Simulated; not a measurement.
A geometry optimisation was started from the structure below. [F5Si2]+, multiplicity 3.

```xyz
7

F      2.0594    -1.4973     0.0913
Si     1.2213    -0.1380     0.0047
F      2.3015     1.0120     0.0072
Si    -1.0669     0.0773    -0.0411
F     -1.6140    -0.3411     1.3910
F     -1.3079     1.6364    -0.2883
F     -1.5935    -0.7493    -1.1648
```
Charge +1, spin multiplicity 3.

Calculation: PBE0/def2-TZVP, unrestricted.

After 26 energy evaluations the energy has fallen by 59.4 kcal/mol and it ends as a complex of F3Si + F2Si (closest contact Si2···Si4 2.9 Å, total charge +1). Against the intended bonding: No longer counted as bonds: Si2–Si4 (2.30 → 2.89 Å). The end point (Cs): very flat minimum (lowest mode 17 cm⁻¹; its symmetry is not resolved).

Final geometry:
```xyz
7

F      1.6927    -1.5706     0.0094
Si     1.7451    -0.0936    -0.4828
F      1.9899     1.0234     0.5750
Si    -1.1081     0.1399    -0.0617
F     -1.2422    -0.1849     1.4431
F     -1.3940     1.6086    -0.4554
F     -1.6836    -0.9230    -1.0275
```

At this level the state lies 71.1 kcal/mol above the end found at multiplicity 1. At the end point <S²> = 2.00. Which piece holds the charge and spin is not read from the run. Bonds are judged by distance (1.2 times the sum of covalent radii, 1.32 for bridging hydrogen, 1.5 where pieces are held stiffly; atoms across a flat four-ring of two O, N, S or halogen bridges, and doubly bridged s-block atoms, are not joined).
